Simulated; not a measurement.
C$_{3}$H$_{6}$ClGa, SMILES `C=C[CH2][GaH][Cl]`. The species carries charge 0 and has multiplicity 1.

```xyz
11

C    -0.333    0.482   -1.618
C    -0.665    0.687   -0.343
C    -0.742   -0.361    0.711
Ga    1.151   -0.422    1.259
Cl    2.257   -2.083    0.435
H    -0.137   -0.514   -2.002
H    -0.259    1.306   -2.317
H    -0.840    1.710   -0.015
H    -1.016   -1.339    0.313
H    -1.411   -0.087    1.526
H     1.995    0.622    2.050
```

Problem. List the harmonic frequencies (cm⁻¹, unscaled) at PBE0-D4/def2-TZVP. (An estimate is asked.)

Solution. Computed: 31, 56, 135, 187, 400, 411, 447, 532, 593, 715, 761, 935, 943, 1012, 1039, 1086, 1207, 1328, 1432, 1459, 1688, 2008, 3095, 3143, 3154, 3166, 3248.

Problem. Is this a minimum?

Solution. Yes, all 27 modes are real.

Problem. Give the ideal-gas thermochemistry at 298.15 K and 1 bar (rigid rotor, harmonic oscillator; point group C1, symmetry number 1).

Solution. Zero-point energy 204.6 kJ/mol; H(298) − E = 226.7 kJ/mol; entropy 373.4 J/(mol·K), of which translation 171.1, rotation 117.1, vibration 85.1; G(298) − E = 115.4 kJ/mol. Modes under 100 cm⁻¹ are hindered rotations or soft bends, so the harmonic entropy is rough.

Problem. And at 400, 500, 600, 800 and 1000 K?

Solution. 
| T (K) | H − E (kJ/mol) | S (J/mol/K) | G − E (kJ/mol) |
| --- | --- | --- | --- |
| 400 | 239.0 | 408.6 | 75.5 |
| 500 | 253.0 | 439.8 | 33.1 |
| 600 | 268.5 | 468.2 | -12.4 |
| 800 | 303.4 | 518.1 | -111.1 |
| 1000 | 341.8 | 561.0 | -219.2 |

Problem. Rotational constants (cm⁻¹)?

Solution. 0.1391, 0.05371, 0.04346.

Wall-clock times of runs on this molecule (11 atoms): PBE0-D4/def2-TZVP relaxation, 67 s; PBE0-D4/def2-TZVP vibrational analysis, 3.9 min. They ran on 4 threads of Arm Neoverse V1. The hosts were shared, and the program was a development build.
